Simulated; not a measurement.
The input (input.yaml):

```yaml
crystal:
  periodic: [false, false, false]
  atoms:
    - { symbol: Ga, position_ang: [0.460727, 0.011927, 0.962267] }
    - { symbol: H, position_ang: [1.430732, -0.536781, -0.495474] }
    - { symbol: C, position_ang: [-0.777702, 0.443938, -0.391121] }
    - { symbol: H, position_ang: [0.465972, -0.576843, -0.756619] }
    - { symbol: H, position_ang: [0.666766, -0.954119, 2.170576] }
    - { symbol: H, position_ang: [-0.383363, 1.042736, -1.224168] }
    - { symbol: H, position_ang: [-1.863031, 0.569243, -0.265359] }
basis:
  gaussian: { orbitals: def2-SVP }
hamiltonian:
  xc: b3lyp
  dispersion: d4
md:
  timestep: 0.5
  n_steps: 200
  ensemble: nve
  temperature: 100.0
  initial_velocities: maxwell_boltzmann
  seed: 8681
```

Run as:

```bash
$ dft run input.yaml --threads 1 --pin off --max-ram 2048MiB --backend cpu --events-out ev --progress --plain --runs-dir out
```

Hardware: 1 thread of Arm Neoverse N1 (shared host).

Roughly how long does this run take, and how much memory?

12 min, with a peak of 0.24 GiB, for 201 ionic steps.
